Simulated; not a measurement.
Trial structure: [NbOF4]−, start shape: pentagonal planar.

```xyz
6

Nb     0.0073    -0.0224     0.0000
F      2.2382    -0.0224     0.0000
F      0.6967     2.0993     0.0000
F     -1.7976     1.2889     0.0000
F     -1.7976    -1.3337     0.0000
O      0.6530    -2.0097     0.0000
```
Charge -1, spin multiplicity 1.

### Question
Does this structure survive relaxation with PBE0-D3(BJ)/def2-TZVPD with def2 ECPs, restricted, and what comes out?

### Answer
After 7 energy evaluations the energy has fallen by 86.6 kcal/mol and the intended bonds are there, in a shape that is distorted pentagonal planar. The end point (C2v): saddle of order 2, 296i, 234i cm⁻¹. The lowest imaginary mode moves mainly O6, F2, F5. The symmetry of the start probably held the run here.
Displaced along the imaginary mode, the structure relaxes by a further 131.1 kcal/mol and now the bonds are those of the previous point, in a shape that is square pyramidal, O at the apex (now against before: F–Nb 1.93 against 1.99/2.02 Å; sorted bond angles differing by up to 52°). The end point (C4v): minimum.

Final geometry:
```xyz
6

Nb     0.0143    -0.0440     0.0657
F      1.4649    -0.2712    -1.1833
F      0.8426     1.6438     0.4910
F     -1.6479     0.8346     0.4910
F     -1.0257    -1.0805    -1.1833
O      0.3518    -1.0828     1.3794
```

Bonds are judged by distance (1.2 times the sum of covalent radii, 1.32 for bridging hydrogen, 1.5 where pieces are held stiffly; atoms across a flat four-ring of two O, N, S or halogen bridges, and doubly bridged s-block atoms, are not joined).

The first relaxation and Hessian took roughly 2.9 core-minutes.
